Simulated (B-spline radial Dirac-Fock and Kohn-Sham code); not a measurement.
X-ray scattering factor of Bk⁸⁰⁺

System: berkelium as Bk⁸⁰⁺, configuration [Ne] 3s2 3p5.

Method: Dirac-Fock densities. Computed with a radial B-spline solver. f₀ is the Fourier transform of the spherical electron density, S the Waller-Hartree incoherent function, and s = sin θ/λ.

```
s (Å⁻¹)      f₀       S
      0  17.000   0.000
   0.05  16.997   0.003
    0.1  16.988   0.014
   0.15  16.973   0.031
    0.2  16.953   0.055
   0.25  16.926   0.086
    0.3  16.894   0.124
   0.35  16.856   0.168
    0.4  16.812   0.218
   0.45  16.762   0.275
    0.5  16.707   0.338
    0.6  16.581   0.482
    0.7  16.435   0.648
    0.8  16.268   0.835
    0.9  16.082   1.040
      1  15.879   1.262
    1.1  15.660   1.499
    1.2  15.425   1.748
    1.4  14.918   2.275
    1.6  14.369   2.828
    1.8  13.789   3.392
      2  13.192   3.954
    2.5  11.693   5.299
      3  10.292   6.496
    3.5   9.078   7.526
      4   8.083   8.403
      5   6.679   9.788
      6   5.780  10.842
```

f₀ starts at the number of electrons, 17, and has fallen to half at s ≈ 3.79 Å⁻¹. The sum of ⟨r²⟩ over the electrons is 0.1611 bohr².
